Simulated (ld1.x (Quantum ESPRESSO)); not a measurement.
plutonium, TM: configuration errors across variants

| Item | Value |
| --- | --- |
| Element | plutonium (Pu) |
| Generator | ld1.x (Quantum ESPRESSO) 7.5 |
| Type | norm-conserving Troullier–Martins (Kleinman–Bylander form) |
| Functional | LDA (PZ) |
| Relativity | non-relativistic |
| Frozen core | [Rn] |
| Valence charge | 8 |
| Reference configuration | 5f6 6d0 7s2 7p0 |
| Partial waves | 7s (bound): rc 3.15 bohr; 6d (bound, empty): rc 3.55 bohr; 5f (bound): rc 1.20 bohr; 7p (bound, empty): rc 3.45 bohr |
| Local potential | the p channel |
| Core correction | Bessel-smoothed model core, default radius (core density twice the valence density) |

All-electron excitation energies from the reference (eV): (1) 5f6 6d0 7s1 7p0 5.514; (2) 5f6 6d0 7s0 7p0 15.611; (3) 5f5 6d0 7s0 7p0 43.340; (4) 5f6 6d0.5 7s1.5 7p0 0.304; (5) 5f6 6d1 7s0 7p0 5.457; (6) 5f4 6d0 7s0 7p0 86.202; (7) 5f6 6d0 7s0 7p1 8.024; (8) 5f6 6d0 7s2 7p0 spin -4.612; (9) 5f6 6d0 7s1 7p0 spin 0.623.

Spin tests fill each open shell by Hund’s rule, majority spin first.

Tests that are not counted but printed errors over 1 eV. “wave 6d (bound): rc 3.55 bohr becomes 6d (bound): rc 2.26 bohr”: 5f4 6d0 7s0 7p0 (solver errors, printed error -7.6 eV). “wave 6d (bound): rc 3.55 bohr becomes 6d (bound): rc 4.20 bohr”: 5f4 6d0 7s0 7p0 (solver errors, printed error -7.6 eV).

A true bound ghost makes a file unfit for plane-wave use even where its test errors are small: the radial tests pick states by their node count and pass the ghost by. Where a test does run into it, the solver fails or the error is huge.

Errors AE − PS in meV (a dash: test not solved or not reliable):

| change | (1) | (2) | (3) | (4) | (5) | (6) | (7) | (8) | (9) | bound ghosts |
| --- | --- | --- | --- | --- | --- | --- | --- | --- | --- | --- |
| base | -6.3 | -67 | -2166 | -13 | -44 | -7579 | +39 | +4385 | +4404 | s |
| wave 6d (bound): rc 3.55 bohr becomes 6d (bound): rc 2.26 bohr | -6.3 | -67 | -2166 | -12 | -43 | – | +39 | +4385 | +4404 | s |
| wave 6d (bound): rc 3.55 bohr becomes 6d (bound): rc 2.76 bohr | -6.3 | -67 | -2166 | -13 | -44 | -7579 | +39 | +4385 | +4404 | s |
| wave 6d (bound): rc 3.55 bohr becomes 6d (bound): rc 3.36 bohr | -6.3 | -67 | -2166 | -13 | -44 | -7579 | +39 | +4385 | +4404 | s |
| wave 6d (bound): rc 3.55 bohr becomes 6d (bound): rc 4.20 bohr | -6.3 | -67 | -2166 | -10 | -34 | – | +39 | +4385 | +4404 | s |
| wave 6d (bound): rc 3.55 bohr becomes 6d (bound): rc 4.68 bohr | -6.3 | -67 | -2166 | -6.8 | -20 | -7579 | +39 | +4385 | +4404 | s |
| wave 6d (bound): rc 3.55 bohr becomes 6d (bound): rc 5.20 bohr | -6.3 | -67 | -2166 | +0.4 | +3.0 | -7578 | +39 | +4385 | +4404 | s |

Task: Give the same row for: wave 6d (bound): rc 3.55 bohr becomes 6d (bound): rc 3.78 bohr.

Result: -6.3, -67, -2166, -12, -41, -7579, +39, +4385, +4404; bound ghosts: s.

Timing: 8 timed runs behind this took 2.4 to 2.5 s of wall time each (median 2.5 s), on one thread (processor not recorded).
